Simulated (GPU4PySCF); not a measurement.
Al2(mu-NH2)2(OMe)4 (C4H16Al2N2O4), SMILES C[O][Al]([NH2])[O]C.C[O][Al]([NH2])[O]C (of the two monomers; the molecule is their bridged dimer), neutral, multiplicity 1. Atoms are numbered in the order given.

```xyz
28

Al     1.3132    -0.0119    -0.4613
Al    -1.3143     0.0151     0.4666
N      0.1246     1.3078     0.3197
H     -0.0872     2.0823    -0.3016
H      0.4395     1.7013     1.1995
O      2.5453    -0.5330     0.5931
C      3.8558    -0.1197     0.8651
H      4.3332     0.3565    -0.0003
H      3.8818     0.5956     1.6961
H      4.4671    -0.9814     1.1507
O      1.6172     0.4939    -2.0592
C      2.4531     0.0541    -3.0937
H      2.7472     0.9011    -3.7211
H      3.3696    -0.4186    -2.7193
H      1.9414    -0.6728    -3.7363
N     -0.1256    -1.3049    -0.3135
H     -0.4396    -1.6980    -1.1938
H      0.0860    -2.0795     0.3075
O     -1.6197    -0.4900     2.0644
C     -2.4617    -0.0553     3.0962
H     -1.9550     0.6715     3.7427
H     -3.3778     0.4157     2.7186
H     -2.7561    -0.9048     3.7202
O     -2.5440     0.5377    -0.5902
C     -3.8439     0.1078    -0.8860
H     -4.4420     0.9508    -1.2452
H     -3.8421    -0.6566    -1.6728
H     -4.3536    -0.3151    -0.0114
```
Charge 0, spin multiplicity 1.

Geometry: B3LYP-D3(BJ)/def2-TZVP. The isomer is the one that the SMILES or the coordinates give; other isomers of the formula were not compared. The values are those of a single conformer.

These are PBE/pcSseg-1 (GPU4PySCF) values and carry that method's errors.

GIAO shieldings, no solvent; atoms listed in one row are averaged. δ = σ(ref) − σ: ¹⁵N against NH3 (σ = 267.0 ppm); ¹H against TMS (σ = 31.49 ppm); ¹⁷O against H2O (σ = 334.3 ppm); ¹³C against TMS (σ = 182.0 ppm), references at their B3LYP-D3(BJ)/def2-TZVP geometries, non-relativistic (references run with PySCF on processors).

**Question.** Estimate the chemical shifts. (Estimate from the structure and the level; the computed values follow.)

**Answer.** 
```csv
nucleus,atoms,count,δ (ppm)
¹⁵N,"N3, N16",2,30.5
¹H,"H8, H9, H10, H13, H14, H15, H21, H22, H23, H26, H27, H28",12,4.05
¹H,H4,1,0.39
¹H,H18,1,0.38
¹H,H17,1,0.11
¹H,H5,1,0.10
¹⁷O,"O6, O11, O19, O24",4,16.3
¹³C,"C7, C12, C20, C25",4,56.1
```
